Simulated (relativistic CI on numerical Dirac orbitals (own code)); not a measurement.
Method of calculation: Dirac-Coulomb-Breit CI, orbitals from a KLI potential per configuration, model QED (radiative potential, 1s self-energy scaled to tabulated hydrogen-like ionisation energies), unscaled Slater integrals (own radial code, finite nucleus).

The strongest absorption lines from the ground level of an ion, among the configurations computed and to levels below about 463 eV (vacuum wavelength in Å, gf): 26.980 (0.073), 28.352 (0.55), 28.601 (0.13), 28.658 (1.5), 28.685 (2.3), 29.399 (0.75), 29.459 (1.6), 29.704 (0.039).

Which ion is it?
A. Db LVIII
B. Mc LXVIII
C. Db LVI
D. Ds LXIII

A. Db LVIII has 48 electrons and the ground level 4s2.4p6.4d10.4f2 3H_4; the strongest line goes to 4s2.4p6.4d9.4f3 3I°_5. The pattern of lines fixes the number of electrons, and along that sequence the line energies rise steadily with the charge (about as its square where n changes within one kind of shell, about linearly where n is kept but much faster in heavy ions where fine structure, which grows about as Z⁴, sets the gap, and irregularly where shells cross), which fixes Z. Configurations outside the model, such as inner-shell arrays, can give stronger lines. At this charge energies of transitions that change n are usually good to better than 1 %, and those within a shell (Δn = 0) to a few per cent.

LS names give the leading component of a level, which can be under half, so a name can repeat, a term be missing and a line seem to break the LS rules.

The run behind this needed 1.2 s of wall time on one thread (processor not recorded).
